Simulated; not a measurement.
One change: `O[SiH](O)F` becomes `C[SiH2][SiH](O)F`.

PBE0-D4/def2-TZVP geometries, multiplicity 1. Each molecule was computed in one conformer, which needn't be the lowest.

```
                                                                                  property  `O[SiH](O)F`
                                                     HOMO energy (ωB97M-V/def2-TZVPP) / eV        -12.02
                                        size of the dipole moment (ωB97M-V/def2-TZVPP) / D          1.54
ideal-gas entropy at 298 K and 1 bar (rigid rotor, harmonic PBE0-D4/def2-TZVP) / J/(mol·K)           306
                                                      HOMO–LUMO gap (PBE0/def2-TZVPP) / eV         10.32
                                                       LUMO energy (B3LYP/def2-TZVPP) / eV          0.29
                                                   HOMO–LUMO gap (ωB97M-V/def2-TZVPP) / eV         14.18
```

Question: Give the same properties after the change, and the shifts. (Estimate.)

Answer: The calculation gave: 
```tsv
property	`C[SiH2][SiH](O)F`	shift
HOMO energy (ωB97M-V/def2-TZVPP) / eV	-10.04	1.98
size of the dipole moment (ωB97M-V/def2-TZVPP) / D	1.05	-0.49
ideal-gas entropy at 298 K and 1 bar (rigid rotor, harmonic PBE0-D4/def2-TZVP) / J/(mol·K)	379	73
HOMO–LUMO gap (PBE0/def2-TZVPP) / eV	7.75	-2.57
LUMO energy (B3LYP/def2-TZVPP) / eV	-0.45	-0.74
HOMO–LUMO gap (ωB97M-V/def2-TZVPP) / eV	11.45	-2.73
```

With PBE0 the HOMO rises by 1.65 eV and the LUMO falls by 0.92 eV, so the gap narrows by about 2.57 eV. PBE moves the HOMO by 1.21 eV and ωB97M-V by 1.98 eV. The zero-point energy changes by 104.3 kJ/mol with +15 modes. Dipoles are sizes alone; their direction can turn. Modes under 60 cm⁻¹, often nearly free rotors, make the harmonic entropy too high.

B3LYP here is the variant with VWN-RPA as its local correlation; programs differ in this.

Wall times of runs on species here (7 to 12 atoms): PBE0-D4/def2-TZVPP single point (2 runs), 1.7 to 6 s each; B97M-V/def2-TZVPP single point (2 runs), 4.4 to 17 s each; wB97M-V/def2-TZVPP single point (2 runs), 5.5 to 22 s each; PBE0-D4/def2-TZVP relaxation (2 runs), 16 to 51 s each; PBE0-D4/def2-TZVP vibrational analysis (2 runs), 54 s to 4.6 min each. They ran on 2 to 4 threads of Arm Neoverse N1 (where recorded). Some hosts were shared, so the times are rough. The program was a development build.
